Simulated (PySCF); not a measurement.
# Identify the compound

Molecular formula: CH$_{13}$NSi$_{4}$. Simulated spectra:

¹H NMR (400 MHz, computed): δ 5.10 (t, 2H), 4.75 (s, 6H), 3.91 (m, 2H), 0.24 (t, 3H).

¹³C{¹H} NMR (computed): δ -9.3 (CH3).

All values are calculated (PySCF 2.14.0 with density-fitted response routines): geometry from GFN2-xTB, shieldings: GIAO PBE0/pcSseg-1. Isolated molecule, relativity neglected, equivalent nuclei averaged, single conformer.

Scale: ¹H (σ = 31.72 ppm), ¹³C (σ = 186.93 ppm) vs TMS (reference shieldings calculated alike).

Which candidate is it?
A. CN[Si]([SiH3])([SiH3])[SiH3]
B. [SiH3]C[SiH2]N([SiH3])[SiH3]
C. C[SiH2][SiH2]N([SiH3])[SiH3]
D. N[Si]([SiH3])([SiH3])C[SiH3]

Answers

C. 

1. The formula gives 0 degrees of unsaturation.
2. Carbon types of the structure: 1 × CH3, leaving 10 H on heteroatoms.
3. δC -9.3: methyl carbon bonded to Si; an electropositive neighbour leaves it electron-rich and shielded.
4. δH 5.10: hydrogen on a silicon bonded to N, Si.
5. δH 4.75: hydrogen on a silicon bonded to N.
6. δH 3.91: hydrogen on a silicon bonded to C, Si.
7. δH 0.24: hydrogen on a methyl carbon bonded to Si; an electropositive neighbour shields it, as in TMS itself.

The others: CN[Si]([SiH3])([SiH3])[SiH3] would give 2 signals for carbon-bound and other non-exchanging H, not 4; N[Si]([SiH3])([SiH3])C[SiH3] would give 3 signals for carbon-bound and other non-exchanging H, not 4; [SiH3]C[SiH2]N([SiH3])[SiH3] has carbons computed at -9.6, with a different DEPT pattern.

Shifts are as computed. Against solution values, carbons near 30 ppm lie about +3 ppm off and those near 130 ppm about +5 ppm. Of 1309 compounds with measured shifts, 239 miss one by over three times the rms of a fit or turn the order of signals round; such compounds aren't used in these exercises. No couplings were computed; multiplicities are counted from neighbouring protons, with m where these are inequivalent, close in shift, in a saturated or five-membered ring or joined by F or P, and br s for small geminal =CH2 splittings.

Cost: 4 timed runs behind this (PBE0/pcSseg-1 NMR shielding; inputs of 19 atoms) took 27 to 62 s of wall time each, on one thread of Arm Neoverse N1 or Arm Neoverse V1 (where recorded). Some hosts were shared, so the times are rough.
